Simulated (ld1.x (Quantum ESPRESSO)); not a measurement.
# Logarithmic derivatives: Pa (Z = 91), PAW

Pa, PAW, made with ld1.x (Quantum ESPRESSO) 7.5 (PBEsol, fully relativistic). Core [Xe] 4f14 5d10, reference 5f2 6s2 6p6 6d1 7s2 7p0. Waves: 6s (bound): rcut 2.30, rcutus 2.65 bohr; 7s (bound): rcut 2.30, rcutus 2.65 bohr; 6p (bound): rcut 2.45, rcutus 2.60 bohr; 7p (bound, empty): rcut 2.45, rcutus 2.60 bohr; 6d (bound): rcut 2.40, rcutus 3.15 bohr; 6d channel at 2.35 Ry: rcut 2.40, rcutus 3.15 bohr; 5f (bound): rcut 1.55, rcutus 1.70 bohr; 5f channel at 1.15 Ry: rcut 1.55, rcutus 1.70 bohr. Local part: all-electron potential smoothed inside 3.05 bohr (lloc = -2). Core correction: Bessel-smoothed model core, default radius (core density twice the valence density). Augmentation charge: BESSEL, radius 1.70 bohr.

Open shells are filled in proportion to 2j + 1 (rel_dist='average').

The phase is arctan(r·u′/u) with u = r·R(r), unwrapped; energies in Ry, scanned from -5 to 5 Ry. A pole is an energy at which the radial function vanishes at the test radius. The pseudo phase is shifted by a multiple of π to meet the all-electron one at the reference energy, and phase errors are pseudo minus all-electron; the curves can meet again beyond the range given. Levels narrower than the energy grid can be missing from the lists of poles.

```csv
channel,radius (bohr),reference energy (Ry),"poles, all-electron","poles, pseudo",unbroken range about the reference energy with phases within 0.05 rad,phase error 1 Ry above the reference energy (rad)
s,3.39,-0.31,"-3.32, 1.56","-3.32, 1.56",below 4.0,+0.000
p1/2,3.39,-0.12,"-2.03, 2.45","-2.03, 2.43",below 4.4,-0.001
p3/2,3.39,-0.07,"-1.34, 3.17","-1.34, 3.14",the whole range,-0.001
d3/2,3.39,-0.20,0.46,0.46,the whole range,+0.001
d5/2,3.39,-0.16,0.57,"0.57, 4.88",the whole range,-0.001
f5/2,3.39,-0.20,"-0.12, 3.07","-0.12, 3.11",below 4.6,+0.000
f7/2,3.39,-0.14,"-0.05, 3.12","-0.05, 3.16",below 4.6,+0.000
```

The ghost test of this file was not conclusive.

Phases in the d3/2 channel:

```csv
E (Ry),all-electron,pseudo
-5.00,1.435,1.435
-4.74,1.431,1.431
-4.48,1.427,1.427
-4.22,1.422,1.422
-3.96,1.417,1.417
-3.70,1.411,1.411
-3.44,1.404,1.405
-3.18,1.397,1.397
-2.92,1.388,1.388
-2.66,1.378,1.378
-2.40,1.365,1.366
-2.14,1.350,1.351
-1.88,1.331,1.332
-1.62,1.306,1.307
-1.36,1.270,1.271
-1.10,1.215,1.216
-0.84,1.115,1.115
-0.58,0.870,0.870
-0.32,-0.053,-0.053
-0.06,-1.150,-1.150
0.20,-1.449,-1.449
0.46,-1.571,-1.571
0.72,-1.646,-1.646
0.98,-1.707,-1.706
1.24,-1.767,-1.767
1.50,-1.841,-1.841
1.76,-1.950,-1.950
2.02,-2.149,-2.149
2.28,-2.613,-2.613
2.54,-3.519,-3.518
2.80,-4.113,-4.112
3.06,-4.356,-4.354
3.32,-4.476,-4.473
3.58,-4.547,-4.544
3.84,-4.595,-4.592
4.10,-4.630,-4.627
4.36,-4.657,-4.654
4.62,-4.680,-4.677
4.88,-4.700,-4.696
```

Run time: the run behind this needed 3 s (wall time) on one thread (processor not recorded).
